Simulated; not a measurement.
## Molecular dynamics of AgH16O8F

input.yaml

```yaml
accuracy: low
crystal:
  lattice:
    - [7.173877, 0.0, 0.0]
    - [0.0, 7.173877, 0.0]
    - [0.0, 0.0, 7.173877]
  atoms:
    - { symbol: O, position: [0.81834897, 0.71785532, 0.70155542] }
    - { symbol: H, position: [0.88002257, 0.83468234, 0.67000842] }
    - { symbol: H, position: [0.72724123, 0.70176918, 0.59960779] }
    - { symbol: O, position: [0.09318252, 0.19869125, 0.1921533] }
    - { symbol: H, position: [0.02407983, 0.28307571, 0.10809667] }
    - { symbol: H, position: [0.22809445, 0.2355256, 0.1776095] }
    - { symbol: O, position: [0.15740862, 0.9775604, 0.59928994] }
    - { symbol: H, position: [0.18323276, 0.89795477, 0.48804835] }
    - { symbol: H, position: [0.16770051, 0.89013127, 0.70530962] }
    - { symbol: O, position: [0.45195177, 0.27387155, 0.1181108] }
    - { symbol: H, position: [0.45716173, 0.21237404, -0.001543] }
    - { symbol: H, position: [0.44014736, 0.42621273, 0.08736554] }
    - { symbol: O, position: [0.20403295, 0.78918509, 0.26019412] }
    - { symbol: H, position: [0.15939866, 0.8981368, 0.19133936] }
    - { symbol: H, position: [0.28311036, 0.71588568, 0.16985772] }
    - { symbol: O, position: [0.65187218, 0.1173794, 0.39851267] }
    - { symbol: H, position: [0.58800143, 0.17768835, 0.29160494] }
    - { symbol: H, position: [0.63922949, -0.01772725, 0.37967921] }
    - { symbol: O, position: [0.85555037, 0.41142035, 0.95699072] }
    - { symbol: H, position: [0.84817355, 0.5314054, 0.88681546] }
    - { symbol: H, position: [0.72667364, 0.39990882, 1.00376471] }
    - { symbol: O, position: [0.58567417, 0.73188389, 0.3837947] }
    - { symbol: H, position: [0.44993018, 0.75431661, 0.39424475] }
    - { symbol: H, position: [0.58762032, 0.67133821, 0.25859889] }
    - { symbol: Ag, position: [-0.05752885, 0.21020598, 0.4808612] }
    - { symbol: F, position: [0.43691713, 0.6029889, 1.05853941] }
basis:
  ecutwfc: 420.0
kpoints:
  mp_grid: { grid: [1, 1, 1] }
hamiltonian:
  xc: pbe
  dispersion: d3bj
scf:
  occupations: { method: fermi_dirac, width: 0.05 }
  lower_state_search: "off"
md:
  timestep: 0.5
  n_steps: 300
  ensemble: nvt_langevin
  temperature: 300.0
  initial_velocities: maxwell_boltzmann
  seed: 347687
  friction: 0.02
```

Command:

```bash
$ dft run input.yaml --threads 1 --pin off --max-ram 3072MiB --backend cpu --events-out ev --progress --plain --runs-dir out
```

It starts from a partly relaxed structure (largest force component 0.84 eV/Å).

Output, in part (step lines):

```
md step     0: t =     0.00 fs  T =   288.5 K  F+E_penalty+E_count = -13195.25363826 eV  E_kin = 0.969450 eV  (9 SCF iters)
md step     1: t =     0.50 fs  T =   283.8 K  F+E_penalty+E_count = -13195.24808719 eV  E_kin = 0.953935 eV  (8 SCF iters)
md step     2: t =     1.00 fs  T =   270.0 K  F+E_penalty+E_count = -13195.21588726 eV  E_kin = 0.907247 eV  (8 SCF iters)
md step     3: t =     1.50 fs  T =   274.8 K  F+E_penalty+E_count = -13195.16642845 eV  E_kin = 0.923379 eV  (8 SCF iters)
md step     4: t =     2.00 fs  T =   244.9 K  F+E_penalty+E_count = -13195.10976616 eV  E_kin = 0.822917 eV  (8 SCF iters)
md step     5: t =     2.50 fs  T =   237.8 K  F+E_penalty+E_count = -13195.06252733 eV  E_kin = 0.799123 eV  (6 SCF iters)
md step     6: t =     3.00 fs  T =   233.0 K  F+E_penalty+E_count = -13195.03566064 eV  E_kin = 0.783039 eV  (6 SCF iters)
md step     7: t =     3.50 fs  T =   229.4 K  F+E_penalty+E_count = -13195.02768313 eV  E_kin = 0.771104 eV  (6 SCF iters)
[... lines left out ...]
md step   300: t =   150.00 fs  T =   342.4 K  F+E_penalty+E_count = -13195.03343144 eV  E_kin = 1.150673 eV  (8 SCF iters)
```

The steps, from the saved trajectory:

| time (fs) | T (K) | potential energy less start (eV) |
| --- | --- | --- |
| 0.0 | 288 | 0.000 |
| 5.0 | 233 | 0.231 |
| 10.0 | 265 | 0.272 |
| 15.0 | 265 | 0.477 |
| 20.0 | 277 | 0.464 |
| 25.0 | 280 | 0.507 |
| 30.0 | 309 | 0.461 |
| 35.0 | 291 | 0.584 |
| 40.0 | 364 | 0.463 |
| 45.0 | 386 | 0.515 |
| 50.0 | 340 | 0.660 |
| 55.0 | 298 | 0.762 |
| 60.0 | 338 | 0.549 |
| 65.0 | 345 | 0.505 |
| 70.0 | 322 | 0.409 |
| 75.0 | 297 | 0.370 |
| 80.0 | 294 | 0.406 |
| 85.0 | 263 | 0.609 |
| 90.0 | 236 | 0.617 |
| 95.0 | 249 | 0.639 |
| 100.0 | 264 | 0.441 |
| 105.0 | 244 | 0.489 |
| 110.0 | 236 | 0.433 |
| 115.0 | 240 | 0.473 |
| 120.0 | 235 | 0.339 |
| 125.0 | 213 | 0.323 |
| 130.0 | 209 | 0.232 |
| 135.0 | 233 | 0.226 |
| 140.0 | 282 | 0.148 |
| 145.0 | 281 | 0.244 |
| 150.0 | 342 | 0.220 |

The run went to its last step. The mean temperature of the second half is 10 % below the set value. A run of 0.15 ps of so small a system gives no equilibrium averages. Limits of this set-up: coarse k mesh, low accuracy level.

Mean squared displacements from the first frame to the last, about the centre of mass: O 0.21 Å², H 0.56 Å², Ag 0.01 Å², F 0.38 Å².

Last frame:

```xyz
26
Lattice="7.1739 0.0000 0.0000 0.0000 7.1739 0.0000 0.0000 0.0000 7.1739" Properties=species:S:1:pos:R:3
O 6.160 5.303 5.230
H 6.987 5.705 4.789
H 5.563 5.072 4.508
O 0.231 1.480 1.206
H -0.416 2.080 0.764
H 1.176 1.786 0.971
O 1.240 6.952 4.144
H 1.534 6.325 3.424
H 2.098 7.400 4.353
O 3.171 1.767 0.932
H 3.613 1.361 0.148
H 3.326 2.760 0.904
O 1.706 5.913 1.763
H 1.294 6.480 1.116
H 2.207 5.213 1.369
O 4.126 0.854 3.343
H 3.959 1.078 2.424
H 4.096 -0.145 3.354
O 5.951 3.085 6.907
H 6.289 3.741 6.207
H 5.198 3.618 7.304
O 4.467 4.729 3.299
H 3.896 4.081 3.728
H 4.315 4.546 2.340
Ag -0.516 1.438 3.508
F 3.639 4.208 8.034
```

Run time: 9.8 min on 1 thread of Arm Neoverse V1, with other jobs on the host, peak memory 0.41 GiB.
